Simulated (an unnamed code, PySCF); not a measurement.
Lewis adduct: BFH2 (SMILES BF) (first 4 atoms) with H2O (SMILES O); geometry from B3LYP-D3(BJ)/def2-TZVP.
(charge 0, multiplicity 1):
```xyz
7

B     -0.32078     0.54307     1.32238
F     -0.58586    -0.69213     0.77600
H      0.71386     1.04777     0.98143
H     -1.28113     1.23265     1.53136
O      0.10058     0.11061     2.99653
H      0.84536    -0.50681     2.97044
H     -0.64738    -0.36728     3.38221
```

Counterpoise-corrected where a basis set is named; no monomer relaxation.

Cores are frozen in the correlated methods. CBS: X⁻³ extrapolation of the correlation energy, Hartree–Fock from the larger set.

Codes used: unnamed code; PySCF for the dispersion terms. Values without a source in brackets are computed.

PBE/def2-TZVPPD gives -71.0 kJ/mol for the interaction energy.

Q: Where do these levels fall relative to PBE: PBE-D3(BJ)/def2-TZVPPD, r2SCAN/def2-TZVPPD, B3LYP/def2-TZVPPD, wB97M-V/def2-TZVPPD, B2PLYP/def2-TZVPPD, MP2/CBS(aug-cc-pVTZ, aug-cc-pVQZ), MP2/CBS(aug-cc-pVTZ, aug-cc-pVQZ) + ΔCCSD(T)/aug-cc-pVTZ.

A: PBE-D3(BJ)/def2-TZVPPD -3.8; r2SCAN/def2-TZVPPD -9.5; B3LYP/def2-TZVPPD 8.4; wB97M-V/def2-TZVPPD -4.3; B2PLYP/def2-TZVPPD 5.5; MP2/CBS(aug-cc-pVTZ, aug-cc-pVQZ) -3.4; MP2/CBS(aug-cc-pVTZ, aug-cc-pVQZ) + ΔCCSD(T)/aug-cc-pVTZ -2.5 kJ/mol. 2 of 7 lie above PBE; the widest gap is to r2SCAN/def2-TZVPPD.
